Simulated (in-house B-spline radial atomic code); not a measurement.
# The einsteinium ion Es⁵⁺: [Xe] 4f14 5d10 (5f5/2)2 (5f7/2)6 6s2 (6p1/2)2 (6p3/2)3 (6g7/2)1 (an excited or competing configuration)

Level of theory: Dirac-Hartree-Fock, average of the jj configuration, Fermi nucleus of rms radius 5.85048 fm; calculated with a B-spline radial code for spherical atoms.

Screening seen three ways: the hydrogenic charge with the same mean radius, Z_r = [3n² - l(l+1)]/(2<r>), the one with the same energy, Z_e = n√(-2ε), and Slater's rules. Values are occupation-weighted means over j. An effective charge above Z reflects the relativistic contraction of the inner shells.

```csv
shell,electrons,ε (eV),<r> (bohr),Z_r,Z_e,Slater
1s,2,-139550,0.0122,122.94,101.27,98.70
2s,2,-27086,0.0503,119.29,89.24,94.85
2p,6,-22463,0.04777,104.66,81.27,94.85
3s,2,-7146.5,0.1314,102.76,68.76,87.75
3p,6,-5848.5,0.1363,91.74,62.20,87.75
3d,10,-4607.5,0.1263,83.12,55.21,77.85
4s,2,-2003.9,0.2837,84.60,48.54,71.25
4p,6,-1568.6,0.3057,75.23,42.95,71.25
4d,10,-1102.1,0.3188,65.87,36.00,59.85
4f,14,-660.48,0.3099,58.08,27.87,48.45
5s,2,-536.27,0.5815,64.49,31.39,41.35
5p,6,-392.55,0.651,56.07,26.86,41.35
5d,10,-229.49,0.7547,45.72,20.53,27.85
6s,2,-140.59,1.234,43.76,19.29,14.80
6p,5,-101,1.441,36.77,16.35,14.80
5f,8,-87.28,1,31.49,12.66,18.55
6g,1,-13.854,7.07,6.22,6.05,-
```

The least bound orbital is 6g7/2 at -13.85 eV, and it is also the most diffuse (<r> = 7.07 bohr).

For the 1s electron the small component carries 15.1 % of the norm, the zero-frequency Breit interaction raises the level by 663.1 eV, self-energy by 475.5 eV, and vacuum polarisation lowers it by 132.9 eV.

The calculation behind this took 1.9 s (wall time) on one thread (processor not recorded).
